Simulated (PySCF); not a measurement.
Series: adamantane-like sesquioxide and sesquichalcogenide cages. Isolated molecules, 0 K electronic values unless said otherwise. Each species was relaxed from one start; no search for lower structures was made at this level. Multiplicities of some members were assumed. In the def2 sets, heavy atoms carry core potentials.

Calculation: B3LYP-D3(BJ)/def2-SVP (PySCF). B3LYP has the VWN-RPA correlation part, as in Gaussian. Delta-SCF ions had no search for a lower state. 

| species | dipole moment (D) | HOMO (eV) | vertical ionisation energy (Delta-SCF) (eV) | LUMO (eV) |
|---|---|---|---|---|
| Sb4O6 | 0.00 | -7.28 | 9.02 | -1.67 |
| Bi4O6 | 0.00 | ___ | 8.58 | ___ |
| Ga4O6 | ___ | -7.90 | 9.89 | -4.64 |
| Sb4S6 | 0.00 | -7.01 | ___ | -2.89 |
| As4Se6 | 0.00 | -6.72 | – | -2.84 |
| Y4O6 | 0.00 | ___ | – | -1.46 |

What belongs in the gaps?


- Bi4O6, HOMO (eV): -6.90
- Bi4O6, LUMO (eV): -1.47
- Ga4O6, dipole moment (D): 0.00
- Sb4S6, vertical ionisation energy (Delta-SCF) (eV): 8.55
- Y4O6, HOMO (eV): -5.74
